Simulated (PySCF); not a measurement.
Species: C2H8ClGaO.
Atom-mapped SMILES: `[CH3:1][O+:2]([CH3:3])[GaH2-:4][Cl:5]` (hydrogens: H6, H7, H8 on C1; H9, H10, H11 on C3; H12, H13 on Ga4)

Computed by this run: PBE0-D3(BJ)/def2-SVP geometry optimisation, gas phase (PySCF); density fitting, grid level 1; the optimiser is geomeTRIC in internal coordinates, started from a GFN2-xTB structure with every atom displaced at random (about 0.01 Å).

Step 1: E = -69123.9837 eV
```
atom  x, y, z in Å  |  force x, y, z in eV/Å
C1     -0.9262   -0.9829   -0.6492    0.166  -0.437  -0.140
O2     -0.1979   -0.0326    0.0946    0.020  -0.121   0.096
C3     -0.8042    1.2351    0.1954   -0.182   0.244  -0.194
Ga4     1.7837   -0.3811    0.6801    0.224   0.215  -0.333
Cl5     2.7490    0.6371   -1.0567   -0.204  -0.242   0.391
H6     -1.8884   -1.2084   -0.1610    0.004   0.033   0.037
H7     -1.1101   -0.6235   -1.6733    0.011   0.080  -0.044
H8     -0.3121   -1.9020   -0.6998   -0.204   0.259   0.051
H9     -1.7598    1.1599    0.7407   -0.010  -0.030  -0.018
H10    -0.1283    1.8930    0.7505    0.097   0.012   0.027
H11    -0.9879    1.6638   -0.8107    0.083  -0.099   0.182
H12     1.7898   -1.9485    0.5836   -0.016   0.052  -0.037
H13     1.7866    0.4822    1.9880    0.012   0.035  -0.018
```

Step 2: E = -69123.9968 eV
```
atom  x, y, z in Å  |  force x, y, z in eV/Å
C1     -0.9268   -0.9892   -0.6539   -0.017  -0.032  -0.094
O2     -0.2025   -0.0395    0.0994    0.015  -0.125   0.117
C3     -0.8053    1.2332    0.1992   -0.020   0.089  -0.028
Ga4     1.7830   -0.3721    0.6821    0.141   0.142  -0.219
Cl5     2.7344    0.6207   -1.0535   -0.105  -0.108   0.218
H6     -1.8919   -1.2066   -0.1671   -0.007   0.014  -0.011
H7     -1.1013   -0.6168   -1.6770    0.004   0.002   0.007
H8     -0.3237   -1.9052   -0.7001   -0.017   0.035   0.027
H9     -1.7666    1.1591    0.7348    0.008  -0.009  -0.017
H10    -0.1218    1.8807    0.7621   -0.002  -0.013  -0.001
H11    -0.9708    1.6607   -0.8036    0.026  -0.002   0.012
H12     1.7955   -1.9351    0.5770   -0.024  -0.011   0.004
H13     1.7922    0.5024    1.9828   -0.002   0.017  -0.014
```

Question: Estimate the geometry and energy of step 3. (The exact step hangs on the optimiser's Hessian estimate; all steps are aligned on step 2, rigid shifts and turns removed.)

Answer: E = -69124.0019 eV, largest force 0.157 eV/Å
```
atom  x, y, z in Å  |  force x, y, z in eV/Å
C1     -0.9312   -0.9914   -0.6566   -0.031   0.146  -0.005
O2     -0.2031   -0.0532    0.1120   -0.128  -0.063   0.067
C3     -0.8015    1.2254    0.2025    0.103  -0.020   0.062
Ga4     1.7902   -0.3663    0.6783    0.004   0.031  -0.026
Cl5     2.7092    0.6264   -1.0472    0.029   0.005  -0.023
H6     -1.9036   -1.1971   -0.1792   -0.006   0.008  -0.023
H7     -1.0907   -0.6074   -1.6781    0.012  -0.026   0.009
H8     -0.3400   -1.9097   -0.6964    0.062  -0.109  -0.008
H9     -1.7710    1.1539    0.7223    0.000   0.008  -0.012
H10    -0.1190    1.8650    0.7762   -0.036   0.000   0.003
H11    -0.9440    1.6521   -0.8010   -0.003   0.042  -0.070
H12     1.7959   -1.9295    0.5817   -0.002  -0.020   0.011
H13     1.8030    0.5240    1.9675   -0.005  -0.004   0.016
```

The energy changes by -0.0051 eV. The first-order estimate −F·Δx gives -0.0111 eV and the mean of the old and new forces, exact on a quadratic surface, -0.0058 eV. The step makes an angle of 69° with the force vector and moves no atom by more than 0.029 Å.

What follows is the cost of the whole optimisation. Hardware: one thread of an Arm Neoverse V2 (shared host). Cost: 2.0 min of wall time, 0.52 GiB resident at most.
